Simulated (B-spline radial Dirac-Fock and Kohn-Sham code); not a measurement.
**EELS cross sections of the Po M4 (3d3/2) edge**

System: the free polonium atom, [Xe] 4f14 5d10 6s2 6p4. Model: the first Born approximation with generalised oscillator strengths from a Dirac-Hartree-Slater potential (longitudinal and transverse terms; continuum final states only, so no white lines or fine structure). Program: an atomic code on a B-spline grid. The edge is taken at 2798.0 eV (tabulated value).

Partial cross sections σ(β, Δ) in barn, integrated over a window Δ above the edge and up to the collection semi-angle β, for parallel illumination:

| E₀ (kV) | β (mrad) | Δ = 25 eV | Δ = 50 eV | Δ = 100 eV | Δ = 200 eV | Δ = 300 eV |
| --- | --- | --- | --- | --- | --- | --- |
| 60 | 10 | 2.64 | 6.75 | 13.8 | 25.8 | 35.9 |
| 60 | 50 | 28.1 | 71.8 | 148 | 281 | 397 |
| 60 | 100 | 45.7 | 117 | 241 | 463 | 660 |
| 100 | 5 | 1.21 | 3.09 | 6.32 | 11.8 | 16.4 |
| 100 | 20 | ? | ? | ? | ? | ? |
| 100 | 50 | 28.5 | 73.0 | 151 | 288 | 409 |
| 100 | 100 | 39.3 | 100 | 208 | 400 | 572 |
| 120 | 5 | 1.47 | 3.76 | 7.68 | 14.4 | 20.0 |
| 120 | 10 | 5.03 | 12.9 | 26.4 | 49.5 | 69.1 |
| 120 | 50 | 28.1 | 71.9 | 149 | 285 | 404 |
| 200 | 5 | 2.56 | 6.56 | 13.4 | 25.1 | 35.0 |
| 300 | 20 | 17.0 | 43.5 | 89.9 | 172 | 243 |
| 300 | 50 | 25.1 | 64.1 | 133 | 256 | 366 |
| 300 | 100 | 27.5 | 70.0 | 145 | 281 | 402 |

Q: Give the row for 100 kV and 20 mrad.

A: 12.1 b for 25 eV, 30.9 b for 50 eV, 63.5 b for 100 eV, 120 b for 200 eV, 168 b for 300 eV.

Values without a named source are computed, but for edge energies of neutral atoms, which are taken from tables.
